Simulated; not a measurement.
A nudged elastic band was laid between two geometries of FH + H4OSn (8 atoms, charge 0, multiplicity 1).

Theory: RKS PBE-D4/def2-SVP.

```
movable images  : 7
climbing image  : yes
spring          : 5.0 eV/Å²
optimiser       : quadratic models (default)
start path      : through a guess of the saddle point
force threshold : 0.05 eV/Å
iteration limit : 60
end points      : relaxed
```

First end point:

```xyz
8
Properties=species:S:1:pos:R:3
Sn 0.228 0.078 -0.077
H 0.099 0.298 1.666
H 1.868 -0.206 -0.511
H -0.490 1.440 -0.861
O -0.716 -1.637 -0.520
H -1.582 -1.577 -0.064
F -2.427 -0.403 1.456
H -1.604 -0.227 1.887
```

Last end point:

```xyz
8
Properties=species:S:1:pos:R:3
Sn -0.355 0.025 -0.539
H -0.187 -0.053 3.588
H 1.255 0.068 0.052
H -0.859 1.084 -1.807
O -0.692 -1.897 -0.963
H -1.613 -2.030 -1.261
F -1.567 0.472 0.949
H -0.606 0.097 2.958
```

Question: What changes between the two ends?

Answer: Bonds broken: Sn1–H2, F7–H8. Bonds formed: Sn1–F7, H2–H8. FH + H4OSn becomes FH3OSn + H2.

Question: Give the energies along the band, and the barrier.

Answer: The forces met the threshold. The highest image is number 3 of 0 to 8, 0.79 eV above the first end and 1.11 eV above the last; the last end lies 0.32 eV below the first. A vibrational analysis at the climbing image gives one clearly imaginary mode, 861i cm⁻¹: a first-order saddle point. The orbitals stay closed-shell, which can raise the energy where a bond breaks towards radicals; this wasn't checked here.

```json
{"image": "0", "path coordinate (Å)": "0.00", "energy (eV)": "0.00", "Sn1–H2 (Å)": "1.76", "F7–H8 (Å)": "0.95", "Sn1–F7 (Å)": "3.10"}
{"image": "1", "path coordinate (Å)": "0.55", "energy (eV)": "0.06", "Sn1–H2 (Å)": "1.77", "F7–H8 (Å)": "0.95", "Sn1–F7 (Å)": "2.92"}
{"image": "2", "path coordinate (Å)": "1.09", "energy (eV)": "0.34", "Sn1–H2 (Å)": "1.84", "F7–H8 (Å)": "0.98", "Sn1–F7 (Å)": "2.59"}
{"image": "3", "path coordinate (Å)": "1.64", "energy (eV)": "0.79", "Sn1–H2 (Å)": "2.07", "F7–H8 (Å)": "1.21", "Sn1–F7 (Å)": "2.24"}
{"image": "4", "path coordinate (Å)": "2.50", "energy (eV)": "0.00", "Sn1–H2 (Å)": "2.64", "F7–H8 (Å)": "1.82", "Sn1–F7 (Å)": "2.00"}
{"image": "5", "path coordinate (Å)": "3.35", "energy (eV)": "-0.27", "Sn1–H2 (Å)": "3.25", "F7–H8 (Å)": "2.14", "Sn1–F7 (Å)": "1.97"}
{"image": "6", "path coordinate (Å)": "4.21", "energy (eV)": "-0.32", "Sn1–H2 (Å)": "3.87", "F7–H8 (Å)": "2.26", "Sn1–F7 (Å)": "1.97"}
{"image": "7", "path coordinate (Å)": "5.06", "energy (eV)": "-0.32", "Sn1–H2 (Å)": "4.07", "F7–H8 (Å)": "2.26", "Sn1–F7 (Å)": "1.97"}
{"image": "8", "path coordinate (Å)": "5.92", "energy (eV)": "-0.32", "Sn1–H2 (Å)": "4.13", "F7–H8 (Å)": "2.26", "Sn1–F7 (Å)": "1.97"}
```

Question: What is the geometry of the highest image?

Answer: 
```xyz
8
Properties=species:S:1:pos:R:3
Sn -0.155 -0.052 -0.030
H 0.000 0.590 1.927
H 1.551 -0.320 -0.021
H -0.775 1.357 -0.802
O -0.746 -1.800 -0.812
H -1.688 -1.936 -0.589
F -1.877 -0.303 1.379
H -0.933 0.230 1.923
```

Question: What are the harmonic wavenumbers there?

Answer: 861i, 109, 167, 330, 432, 497, 544, 600, 656, 736, 866, 924, 1139, 1552, 1854, 1885, 1900, 3706 cm⁻¹.

The band took 26 iterations and of the order of 6 core-minutes.

Time of the run: 6.5 min on 1 thread of Arm Neoverse V1 (shared host), peak memory 0.14 GiB.
